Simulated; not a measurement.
The numbers below are computed, except where a source is named.
Valence configurations of Rn+. Code: a radial shooting solver on a logarithmic mesh with Libxc functionals. Model: scalar-relativistic Kohn-Sham, PBE, spin-unpolarised, spherical densities, point nucleus. Energies are relative to [Hg] 6p5; eigenvalues in eV.

valence                    E (eV)    e(4f)    e(5d)    e(6p)    e(6s)
[Hg] 6p5                    0.000  -226.11  -55.636  -15.946  -30.782
[Xe] 4f14 5d10 6s1 6p6     14.973  -227.88  -57.216  -16.643  -31.757
[Xe] 4f14 5d9.5 6s2 6p5.5  20.294  -229.64  -58.114  -16.584  -31.863
[Xe] 4f14 5d9 6s2 6p6      41.506  -233.17  -60.574  -17.212  -32.925
[Xe] 4f13 5d10 6s2 6p6     220.68  -248.70  -62.876  -17.336  -33.244

NIST lists [Hg] 6p5 as the ground configuration; this level of theory agrees among the configurations tried. The energies are those of spherical spin-averaged densities, not of single terms.

Time and hardware: 5 timed runs behind this took 0.22 to 0.24 s of wall time each (median 0.23 s), on one thread (processor not recorded).
